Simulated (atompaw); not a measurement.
## Pseudopotential generation for Tb: PAW (atompaw), LDA (PW92), scalar-relativistic.

- Element: terbium
- Generator: atompaw 4.2.0.5
- Type: PAW
- Functional: LDA (PW92)
- Relativity: scalar-relativistic
- Frozen core: [Kr] 4d10
- Valence charge: 19
- Reference configuration: 4f8.5 5s2 5p6 5d0.5 6s2 6p0
- Partial waves: 5s (bound): rc 2.35 bohr; 6s (bound): rc 3.00 bohr; 5p (bound): rc 2.70 bohr; 6p (bound, empty): rc 2.90 bohr; 5d (bound): rc 3.00 bohr; 5d channel at 0.25 Ry: rc 3.00 bohr; 4f (bound): rc 0.75 bohr; 4f channel at 1.3 Ry: rc 0.75 bohr
- Local potential: vpsmatchnc scheme with l = 4 at 1 Ry, radius 2.90 bohr
- Core correction: smooth core density matched at 2.30 bohr
- Augmentation charge: besselshape compensation charge, radius 2.20 bohr; PAW radius 3.00 bohr; waves and projectors: custom rrkj gramschmidtortho

All-electron outer shells of the reference configuration (LDA (PW92), scalar-relativistic, ld1.x):

| shell | level (eV) | outermost node (bohr) | outermost maximum (bohr) |
| --- | --- | --- | --- |
| 4p | -283.24 | 0.28 | 0.53 |
| 4d | -150.13 | 0.26 | 0.55 |
| 5s | -49.53 | 0.64 | 1.18 |
| 5p | -26.50 | 0.69 | 1.33 |
| 4f | -6.10 | – | 0.55 |
| 6s | -4.13 | 1.59 | 3.36 |
| 5d | -2.04 | 0.78 | 2.04 |
| 6p | -1.33 | 1.92 | 4.66 |

Does the generator finish with these settings?

No. atompaw 4.2.0.5 stopped with "atompaw: The overlap operator has at least one negative eigenvalue!": the overlap operator built from these waves and projectors is not positive definite.

Cost: the atompaw run behind this lasted 62 s of wall time on one thread (processor not recorded).
